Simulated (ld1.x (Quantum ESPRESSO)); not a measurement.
**Configuration tests for iron (Fe) (PAW)**

ld1.x (Quantum ESPRESSO) 7.5 input, shortened:

```
&input
   title='Fe', zed=26., rel=1, dft='REVPBE', iswitch=3,
   config='[Ar] 3d6 4s2 4p0'
 /
 &inputp
   pseudotype=3, lpaw=.true., tm=.true., lloc=-1, rcloc=1.20,
   nlcc=.true., new_core_ps=.true., rcore=1.60,
   which_augfun='PSQ', rmatch_augfun_nc=.true.
 /
6
4S  1  0   2.00   0.00  1.70  2.20  0.0
4S  1  0   0.00   1.95  1.70  2.20  0.0
3P  2  1   6.00   0.00  1.65  1.80  0.0
4P  3  1   0.00   0.00  1.65  1.80  0.0
3D  3  2   6.00   0.00  1.30  1.60  0.0
3D  3  2   0.00   0.50  1.30  1.60  0.0
 &test
   configts(1)='3p6 3d6 4s2 4p0'
 /
```

Energies are relative to the spin-unpolarised reference configuration 3p6 3d6 4s2 4p0; without spin polarisation the order of configurations can differ from experiment. Not all tests gave a result: test run stopped at test 6 of 7 (negative rho), 1 before it not solved. Left out of the table: 3p6 3d5 4s0 4p0 (solver errors, printed error -1592 eV).

Its overlap operator is not positive definite in a basis up to 400 Ry (lowest eigenvalue p -43.25), so the file is unfit for use: the generalised eigenproblem breaks down once the basis is large enough, and its test numbers describe a broken file.

```json
{"valence configuration": "3p6 3d6 4s1 4p0", "charge": "+1", "ΔE all-electron (eV)": "8.637", "error AE − PS (meV)": "-2.6"}
{"valence configuration": "3p6 3d6 4s0 4p0", "charge": "+2", "ΔE all-electron (eV)": "24.679", "error AE − PS (meV)": "-8.9"}
{"valence configuration": "3p6 3d6 4s1.5 4p0", "charge": "+0.5", "ΔE all-electron (eV)": "3.446", "error AE − PS (meV)": "-0.7"}
{"valence configuration": "3p6 3d7 4s1 4p0", "charge": "0", "ΔE all-electron (eV)": "-0.802", "error AE − PS (meV)": "-56"}
```

Levels in the configuration 3p6 3d6 4s0 4p0:

```json
{"level": "3p", "all-electron (eV)": "-78.455", "pseudo (eV)": "-78.392"}
{"level": "3d", "all-electron (eV)": "-25.601", "pseudo (eV)": "-25.553"}
```

Note: ghost state, extra bound levels that the all-electron valence spectrum of the same l lacks: s at -78.8 eV (p not tested). A true bound ghost makes a file unfit for plane-wave use.

Timing: the calculation behind this took 1.9 s on one thread (processor not recorded).
